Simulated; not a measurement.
Charge is removed step by step from the 6s down level of neutral mendelevium, starting from [Xe] 4f14 5d10 5f13 6s(up 1, down 1) 6p6 7s2. All-electron calculation, scalar-relativistic Kohn-Sham, LDA (Slater exchange, Perdew-Wang correlation), spin-polarised, spherical densities, finite nucleus; open shells are filled with parallel spins first (spin-orbit coupling, left out, can overturn this in heavy ions); Fermi nuclear charge, rms radius 5.89 fm (estimated from 0.836 A^(1/3) + 0.57 fm). Program: a radial shooting solver on a logarithmic mesh with Libxc functionals.

| removed (e) | E - E(0) (eV) | eigenvalue (eV) | E minus straight line (eV) |
|---|---|---|---|
| 0 | 0.000 | -61.756 | 0.000 |
| 0.1 | 6.222 | -62.870 | -0.531 |
| 0.2 | 12.556 | -64.007 | -0.949 |
| 0.3 | 19.005 | -65.167 | -1.253 |
| 0.4 | 25.571 | -66.347 | -1.439 |
| 0.5 | 32.256 | -67.546 | -1.507 |
| 0.6 | 39.062 | -68.763 | -1.453 |
| 0.7 | 45.990 | -69.996 | -1.278 |
| 0.8 | 53.043 | -71.245 | -0.978 |
| 0.9 | 60.221 | -72.508 | -0.552 |
| 1 | 67.526 | -73.786 | 0.000 |

Removing the whole electron costs 67.526 eV by Delta-SCF, against 61.756 eV from minus the eigenvalue at the starting occupation. Slater's transition state (half an electron removed) gives 67.546 eV. Integrating minus the eigenvalue over the occupation (Janak's theorem) gives 67.620 eV. In this scalar-relativistic scheme the density is built from large components alone, so the theorem holds only approximately. The mean slope of the eigenvalue, de/dn, is 12.0 eV per electron.

Run times: 11 timed runs behind this took 0.42 to 0.48 s of wall time each (median 0.46 s), on one thread (processor not recorded).
